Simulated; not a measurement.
Results of a calculation; reference values are marked as such.
Dynamic dipole polarisability and lines of the radium ion Ra2+, [Rn]. Code: a radial shooting solver on a logarithmic mesh with Libxc functionals. Model: scalar-relativistic Kohn-Sham, PBE, spin-polarised, spherical densities, finite nucleus; Fermi nuclear charge, rms radius of each element as measured or else 0.836 A^(1/3) + 0.57 fm. Time-dependent linear response with the Hartree and adiabatic LDA kernel, continuum included through the Sternheimer equations, no spin-orbit coupling, so fine structure and intercombination lines are absent. Lines are the poles of the dipole polarisability below minus the highest occupied eigenvalue, found on a grid refined at the orbital gaps; the lowest seven at most are given, and weak or close lines can be missed. The first line takes the name of the lowest orbital gap if no other gap lies below it; otherwise a line is named after a gap within 0.6 % of it, if that gap stands alone.

photon energy (eV),alpha (bohr^3)
0,13.81
0.471,13.81
3.294,14.16
6.117,15.10
8.941,16.99
11.764,20.79
14.587,31.45
17.411,38.63
20.234,-115.5
23.058,-2.207
25.881,-1.215

Lines (eV, oscillator strength): 16.175 (76.65 nm, 6p-7s), f = 0.470; 19.570 (63.35 nm, unassigned), f = 4.28; 23.411 (52.96 nm, 6p-8s), f = 0.156; 24.495 (50.62 nm, unassigned), f = 0.696; 25.648 (48.34 nm, 6p-9s), f = 0.0625; 26.126 (47.46 nm, unassigned), f = 0.255; 26.952 (46.00 nm, 6p-9d), f = 0.124. Higher lines, where found, are left out when the end of the mesh affects them. Those listed give 81 % of the static polarisability (sum of f/w^2). Orbital energy gaps for comparison: 6p-7s 16.081 eV; 6p-6d 16.989 eV; 6p-8s 23.379 eV; 6p-7d 24.033 eV; 6p-9s 25.634 eV. At laser wavelengths: 1550 nm 13.83, 1064 nm 13.85, 780 nm 13.89, 532 nm 13.98, 355 nm 14.20, 266 nm 14.53, 193 nm 15.25 bohr^3.

Time and hardware: the calculation behind this took 26 s (wall time) on one thread (processor not recorded).
